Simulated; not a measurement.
Someone proposes this structure and relaxes it. [H3O2]+ (intended: SMILES O[OH2+]), torsions set: H3-O1-O2-H4 = 90 deg.

```xyz
5

O      0.5629    -0.3106     0.7240
O     -0.6003     0.2129     0.1057
H      1.3112    -0.2213     0.0947
H     -1.0149    -0.5659    -0.3709
H     -0.2590     0.8850    -0.5533
```
Charge +1, spin multiplicity 1.

Task: Does this structure survive relaxation with frozen-core CCSD(T)/def2-TZVP, restricted as run, and what comes out?

Result: After 7 energy evaluations the energy has fallen by 3.17 kcal/mol and the intended bonds are there. The end point (Cs): minimum. The set torsions now read 63°.

Final geometry:
Distances (Å): O1–O2 1.446, O1–H3 0.984, O2–H4 0.986, O2–H5 0.986; angles (°): O2–O1–H3 104.1, O1–O2–H4 110.6, O1–O2–H5 110.6, H4–O2–H5 113.8.

Another start of this set ends 6.66 kcal/mol lower at this level (same bonds; that end against this one: another conformation, H–O–O–H torsions 122° against 63°; Cs). Bonds are judged by distance (1.2 times the sum of covalent radii, 1.32 for bridging hydrogen, 1.5 where pieces are held stiffly; atoms across a flat four-ring of two O, N, S or halogen bridges, and doubly bridged s-block atoms, are not joined).
